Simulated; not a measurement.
Consider the substitution at a C–C bond: `CC(Cl)C=N` + `O[SiH](S)Cl` → `CO[SiH](S)Cl` + `N=CCCl`.

Calculated with an electronic-structure code (gas phase, PBE0-D4/def2-TZVP geometries, no zero-point term in ΔE). CCSD(T)/CBS adds triple-zeta CCSD(T) − MP2 to the extrapolated MP2 energy (def2 sets, frozen cores). Functionals use def2-TZVPP. B3LYP here is the variant with VWN-RPA as its local correlation; programs differ in this. One conformer a species, not always the lowest.

`CC(Cl)C=N`:

Cartesian coordinates in Å:
```
C -0.365 0.908 0.946
C -0.193 -0.503 0.449
Cl -1.783 -1.345 0.339
C 0.449 -0.622 -0.901
N 0.910 0.390 -1.494
H -0.968 1.489 0.250
H 0.614 1.386 1.020
H -0.842 0.909 1.926
H 0.381 -1.104 1.160
H 0.479 -1.641 -1.304
H 1.319 0.134 -2.391
```

`O[SiH](S)Cl`:

```xyz
7

O    -1.007    0.050   -1.351
Si    0.188   -0.263   -0.291
S    -0.633   -0.262    1.671
Cl    1.691    1.135   -0.369
H    -1.539    0.837   -1.212
H     0.766   -1.552   -0.704
H     0.533    0.055    2.257
```

`CO[SiH](S)Cl`:

Cartesian coordinates in Å:
```
C 1.380 -0.793 -0.033
O 0.050 -0.749 -0.512
Si -0.879 0.586 -0.501
S -1.093 1.430 1.436
Cl -2.666 -0.020 -1.272
H 1.439 -0.450 1.004
H 2.042 -0.176 -0.648
H 1.717 -1.828 -0.086
H -0.323 1.673 -1.336
H -1.667 0.327 1.948
```

`N=CCCl`:

Cartesian coordinates in Å:
```
N -0.799 -1.448 -0.289
C -0.771 -0.206 -0.103
C 0.413 0.684 0.140
Cl 1.957 -0.180 0.158
H 0.150 -1.832 -0.256
H -1.720 0.343 -0.112
H 0.303 1.192 1.100
H 0.467 1.448 -0.639
```

```
             level  ΔE (eV)
           PBE0-D4     0.69
          B3LYP-D4     0.64
            B2PLYP     0.68
    MP2/def2-TZVPP     0.78
SCS-MP2/def2-TZVPP     0.72
    MP2/def2-QZVPP     0.79
      HF/CBS(def2)     0.62
    CCSD/CBS(def2)     0.73
```

What does CCSD(T)/CBS give? (An estimate is asked.)

Computed: +0.74 eV. The listed levels differ from it by -0.05, -0.10, -0.06, 0.04, -0.02, 0.05, -0.12, -0.01 eV.

Largest T1 diagnostic among the species: 0.011.

In def2-TZVPP, CCSD(T) changes the Hartree–Fock value by +0.09 eV (the triples alone add +0.01 eV) and MP2 changes it by +0.16 eV.

CCSD(T)/CBS has its own doubt, a few kJ/mol and more with outer-core shells, so smaller differences from it don't rank the levels.

Wall times of runs on species here (7 to 11 atoms): PBE0-D4/def2-TZVPP single point (4 runs), 2.6 to 6.5 s each on 2 to 4 threads; MP2/def2-QZVPP single point (4 runs), 17 to 22 s each on 2 to 4 threads, plus one NVIDIA H100 GPU for one of the runs; PBE0-D4/def2-TZVP relaxation (4 runs), 20 to 57 s each on 2 to 4 threads, plus one NVIDIA H100 GPU for one of the runs; PBE0-D4/def2-TZVP vibrational analysis (3 runs), 96 s to 2.1 min each on 2 threads, plus one NVIDIA H100 GPU for one of the runs. They ran on AMD EPYC 7R13 or Arm Neoverse V1. The hosts and some GPUs were shared with other jobs. The program was a development build.
